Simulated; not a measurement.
Reactions of C9H20, SMILES `CCC(C)(C)C(C)(C)C`.

Gas-phase electronic energies from the program, PBE0-D4/def2-TZVP geometries. CCSD(T)/CBS adds triple-zeta CCSD(T) − MP2 to the extrapolated MP2 energy (def2 sets, frozen cores). This one scheme is used for every species. Elements past krypton have def2 core potentials. For Cd, I, In outer-core shells are correlated without core-valence functions, which leaves a few kJ/mol of doubt a bond. One conformer a species, not always the lowest.

Problem. Order these by ΔE at CCSD(T)/CBS, lowest first. (Estimate.)
A. `CCC(C)(C)C(C)(C)C` → `CC(C)C(C)(C)C(C)C`
B. `CCC(C)(C)C(C)(C)C` + `BI` → `CBI` + `CC(C)(C)C(C)(C)C`
C. `CCC(C)(C)C(C)(C)C` + H₂ → `CCC(C)(C)C(C)C` + CH₄
D. `CCC(C)(C)C(C)(C)C` → `CCC(C)C` + `C=C(C)C`
E. `CCC(C)(C)C(C)(C)C` + `[OH][In]([SH])[SH]` → `C[O][In]([SH])[SH]` + `CCC(C)(C)C(C)C`
F. `CCC(C)(C)C(C)(C)C` + `[CH3][Cd][OH]` → `[CH3][Cd][O]C(C)(C)C` + `CCC(C)C`

Solution. C (-0.75 eV), B (-0.65 eV), A (+0.01 eV), F (+0.12 eV), E (+0.59 eV), D (+0.83 eV).

Largest T1 diagnostic: 0.015, for `C[O][In]([SH])[SH]`.

Wall times of runs on species here: PBE0-D4/def2-TZVP vibrational analysis (8 runs), 0.15 s to 3.9 min each. They ran on 2 to 4 threads of Arm Neoverse V1 or Arm Neoverse V2 (where recorded). Some shared hosts; development build.
